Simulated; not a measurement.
Results of a calculation; reference values are marked as such.
Q: These are the eigenvalues of the occupied orbitals of an atom or ion with whole-number occupations (eV). Code: a radial shooting solver on a logarithmic mesh with Libxc functionals. Model: scalar-relativistic Kohn-Sham, r2SCAN, spin-polarised, spherical densities, finite nucleus; meta-GGA in the generalised Kohn-Sham scheme; Fermi nuclear charge, rms radius of each element as measured or else 0.836 A^(1/3) + 0.57 fm.

orbital  eigenvalue
1s down   -128850.7
1s up     -128850.7
2s down   -24540.45
2s up     -24540.44
2p up     -20080.05
2p down   -20080.05
3s up     -6305.694
3s down   -6304.493
3p up     -5076.003
3p down   -5074.740
3d up     -4073.357
3d down   -4072.398
4s up     -1663.714
4s down   -1663.159
4p up     -1261.309
4p down   -1260.961
4d up     -877.9427
4d down   -877.5016
4f up     -481.4202
4f down   -480.4394
5s up     -387.2634
5s down   -383.8966
5p up     -261.4172
5p down   -256.6984
5d up     -133.3447
5d down   -127.5557
6s up      -66.8778
6s down    -62.1916
6p up      -35.7791
6p down    -32.6510
5f up      -16.6335
7s up      -10.7811
7s down    -10.1805

Which element is it, and in what charge state? The configuration may be excited. Open shells, if any, are filled with parallel spins first.

A: Z = 96, curium, charge +1: Cm+ in [Rn] 5f7 7s2. The list shows which subshells hold electrons but not how many an open one holds; the 1s level, -4735.2 hartree, gives Z - s = 97.3 by -(Z - s)^2/2, which with screening and relativity narrows Z to a few neighbours, and the depths of the outer levels then fix element, charge and occupations together.

The calculation behind this needed 0.46 s on one thread (processor not recorded).
